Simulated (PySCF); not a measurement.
Structure and isotropic susceptibility

Method: GIAO PBE0/pcSseg-1 magnetisability, rotational g tensor and spin-rotation constants, non-relativistic, gas phase (PySCF 2.14.0). Geometry: GFN2-xTB.

Each molecule in one low-energy conformer.

The calculation is non-relativistic, which matters for the atoms heavier than Zn.

**Question.** How does the isotropic susceptibility change along this series?
- O=Cc1cc2[nH]ccc2s1 (H on C replaced by CHO)
- Cc1cc2[nH]ccc2s1 (H on C replaced by CH3)
- OCc1cc2[nH]ccc2s1 (H on C replaced by CH2OH)
- Brc1cc2[nH]ccc2s1 (H on C replaced by Br)
- Clc1cc2[nH]ccc2s1 (H on C replaced by Cl)
- Sc1cc2[nH]ccc2s1 (H on C replaced by SH)
- C=Cc1cc2[nH]ccc2s1 (H on C replaced by vinyl)

**Answer.** 
```csv
molecule,"χ, cgs (10⁻⁶ cm³/mol)",magnetisability anisotropy (10⁻³⁰ J/T²)
O=Cc1cc2[nH]ccc2s1,-88.9,1387
Cc1cc2[nH]ccc2s1,-94.5,1148
OCc1cc2[nH]ccc2s1,-100.7,1296
Brc1cc2[nH]ccc2s1,-109.0,1110
Clc1cc2[nH]ccc2s1,-99.4,1111
Sc1cc2[nH]ccc2s1,-100.4,1064
C=Cc1cc2[nH]ccc2s1,-96.8,1243
```
The isotropic susceptibility is lowest for Brc1cc2[nH]ccc2s1 and highest for O=Cc1cc2[nH]ccc2s1.

Time and hardware: 7 timed runs behind this (inputs of 13 to 17 atoms) took 31 to 64 s of wall time each (median 43 s), on one thread of Arm Neoverse V1 or Arm Neoverse V2. The hosts were shared, so the times are rough.
